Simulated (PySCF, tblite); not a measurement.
Species: C5H11BrF2Si.
Structure used (GFN2-xTB), in Å, numbered top down from 1:
```
atom  x, y, z in Å
C1    -2.3686    1.2265   -0.3530
C2    -1.3647    0.1594    0.0734
C3    -1.7318   -1.1861   -0.5526
Si4    0.4002    0.7177   -0.3810
C5     1.6183   -0.6532    0.1959
C6     3.0140   -0.1593    0.0407
F7     3.2961    0.2032   -1.2222
F8     3.2695    0.9191    0.7998
Br9    4.3780   -1.5232    0.5427
H10   -3.3789    0.9396   -0.0658
H11   -2.1395    2.1823    0.1112
H12   -2.3475    1.3603   -1.4320
H13   -1.4403    0.0528    1.1616
H14   -2.7516   -1.4610   -0.2875
H15   -1.0699   -1.9763   -0.2059
H16   -1.6685   -1.1346   -1.6373
H17    0.7461    1.9578    0.3173
H18    0.5628    0.8612   -1.8304
H19    1.4631   -0.9193    1.2404
H20    1.5081   -1.5563   -0.4024
```

Jobs on this species (20 atoms, 108 electrons) with PySCF (density fitting) and tblite. Hardware of each: one thread of an Arm Neoverse N1 (shared host). The host was shared with other jobs, so the times are rough.

| level and settings | work | basis functions | SCF cycles | wall time |
| --- | --- | --- | --- | --- |
| GFN2-xTB | Hessian by finite differences | – | – | – |
| GFN2-xTB | L-BFGS relaxation | – | – | – |
| PBE0/pcSseg-1 | shieldings, charges and field gradients | 239 | 12 | 1.8 min |

Question: Fill in the missing figures.

Answer: 
